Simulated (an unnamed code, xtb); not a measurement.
## Two isomers of C2H8Si2

Structure I is `C=C([SiH3])[SiH3]`, a singlet and structure II is `C1C[SiH2][SiH2]1`, a singlet. Both are isolated molecules in the gas phase, relaxed with PBE-D3(BJ)/def2-SVP.

I (Å):

```yaml
atoms:
  - { symbol: C, position_ang: [-2.0026, 0.6950, 0.0732] }
  - { symbol: C, position_ang: [-0.9293, -0.0816, -0.2134] }
  - { symbol: Si, position_ang: [-0.3404, -1.3745, 1.0282] }
  - { symbol: Si, position_ang: [-0.0221, 0.1292, -1.8543] }
  - { symbol: H, position_ang: [-2.5614, 0.6026, 1.0235] }
  - { symbol: H, position_ang: [-2.3790, 1.4639, -0.6275] }
  - { symbol: H, position_ang: [1.0839, -1.1032, 1.4365] }
  - { symbol: H, position_ang: [-1.2240, -1.3459, 2.2470] }
  - { symbol: H, position_ang: [-0.3783, -2.7499, 0.4150] }
  - { symbol: H, position_ang: [-0.0423, -1.1578, -2.6369] }
  - { symbol: H, position_ang: [1.4213, 0.4883, -1.6164] }
  - { symbol: H, position_ang: [-0.6812, 1.2157, -2.6617] }
```

II (Å):

```xyz
12

C     0.5311   -1.4006    0.2664
C    -0.1427    0.0006    0.3994
Si   -0.4569    0.3507   -1.4741
Si    1.3253   -1.1765   -1.4800
H    -0.2432   -2.1940    0.1868
H     1.1988   -1.6777    1.1086
H     0.5938    0.7486    0.7646
H    -1.0131    0.0350    1.0870
H    -1.7559   -0.2558   -1.9415
H    -0.3877    1.7775   -1.9527
H     1.4378   -2.3861   -2.3711
H     2.6750   -0.5095   -1.3942
```

**Question.** Which of the two would you expect CCSD(T)/def2-SVP + ΔMP2/def2-TZVPP electronic energies to favour?

**Answer.** Structure II; the calculation gives E(II) − E(I) = −22.8 kJ/mol.

Level by level:

```tsv
level	geometry	E(II) − E(I) (kJ/mol)	departure from the last row (kJ/mol)	job, with rough time for the two
GFN2-xTB	GFN2-xTB	+1.1	+23.9	optimisation
HF/STO-3G	GFN2-xTB	−101.4	−78.6	single point, 0.86 s
r2SCAN-D4/def2-SVP	GFN2-xTB	−35.7	−12.9	single point, 5.7 s
PBE-D3(BJ)/def2-SVP	PBE-D3(BJ)/def2-SVP	−51.2	−28.4	optimisation, 61 s
HF/def2-SVP	PBE-D3(BJ)/def2-SVP	+2.0	+24.7	part of the CCSD(T) run
MP2/def2-SVP	PBE-D3(BJ)/def2-SVP	−27.1	−4.3	part of the CCSD(T) run
CCSD(T)/def2-SVP	PBE-D3(BJ)/def2-SVP	−19.2	+3.6	single point
CCSD(T)/def2-SVP + ΔMP2/def2-TZVPP	PBE-D3(BJ)/def2-SVP	−22.8		single point, 50 s
```

As drawn, II has 1 C–C, 1 Si–Si, 2 C–H in place of 1 C=C, 2 Si–H. Structure I has no ring, II a 4-membered ring.

GFN2-xTB, HF/def2-SVP find them nearly level. The largest departure from CCSD(T)/def2-SVP + ΔMP2/def2-TZVPP is that of HF/STO-3G, 78.6 kJ/mol. The last row adds to CCSD(T) the change of the MP2 difference between the two basis sets, here −3.6 kJ/mol.

With harmonic frequencies from PBE-D3(BJ)/def2-SVP (ideal gas, rigid rotor, one conformer each, 1000 K, 1 atm): the zero-point term adds +15.4 kJ/mol; ΔH is −13.8 and ΔG +20.3 kJ/mol. The free energy reverses the electronic order.

The correlated steps freeze 12 core orbitals. Mirror images aren't counted in ΔG. Codes used: unnamed code, xtb 6.7.1; the last row on 2 threads of Intel(R) Xeon(R) Processor @ 2.50GHz (Skylake/Cascade Lake) on a shared host.
